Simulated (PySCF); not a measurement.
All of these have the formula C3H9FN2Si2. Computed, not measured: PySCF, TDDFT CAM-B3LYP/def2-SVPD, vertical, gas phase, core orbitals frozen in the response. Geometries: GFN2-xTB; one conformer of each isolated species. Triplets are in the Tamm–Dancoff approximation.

A. `[H]/N=C\C=C/N([SiH3])[SiH2]F`
B. `N#C[SiH2]C[C@@H](F)[SiH2]N`
C. `C=C(F)CN1[SiH2]N[SiH2]1`

Lowest singlet levels (six at most, fewer where fewer were computed) with oscillator strengths:

1. 241 nm (f 0.009); 221 nm (f 0.003); 197 nm (f 0.036); 190 nm (f 0.021); 184 nm (f 0.022); 182 nm (f 0.025); T1 4.46 eV
2. 190 nm (f 0.020); 173 nm (f 0.002); 170 nm (f 0.013); 167 nm (f 0.073); 166 nm (f 0.008); 165 nm (f 0.004); T1 6.01 eV
3. 259 nm (f 0.024); 239 nm (f 0.455); 225 nm (f 0.004); 212 nm (f 0.004); 190 nm (f 0.021); 186 nm (f 0.006); T1 3.19 eV

Problem. Which spectrum belongs to which structure?

Solution. 1 = C, 2 = B, 3 = A.
- A: S1 at 4.78 eV, HOMO-1→LUMO (84%); Löwdin shares by element: HOMO carbon 43% or more, nitrogen 37% (atoms not listed hold the other 20%); LUMO carbon 53%, nitrogen 22% or more (atoms not listed hold the other 24%); HOMO -7.86 and LUMO -0.01 eV.
- B: S1 at 6.51 eV, HOMO→LUMO (39%), HOMO→LUMO+1 (32%), HOMO→LUMO+2 (19%); Löwdin shares by element: HOMO nitrogen 54% or more, hydrogen 15% or more, silicon 14% or more (atoms not listed hold the other 17%); LUMO silicon 31%, carbon 13% or more, nitrogen 12% or more (atoms not listed hold the other 44%); HOMO -9.23 and LUMO 0.53 eV.
- C: S1 at 5.15 eV, HOMO→LUMO (93%); Löwdin shares by element: HOMO nitrogen 63%, carbon 14% or more (atoms not listed hold the other 24%); LUMO silicon 38%, nitrogen 7% or more, hydrogen 7% or more (atoms not listed hold the other 47%); HOMO -8.09 and LUMO 0.34 eV.

Cost: 3 timed runs behind this (TDDFT CAM-B3LYP/def2-SVPD; inputs of 17 atoms) took 71 s to 3.6 min of wall time each, on one thread of AMD EPYC or Arm Neoverse N1 (where recorded). Some hosts were shared, so the times are rough.
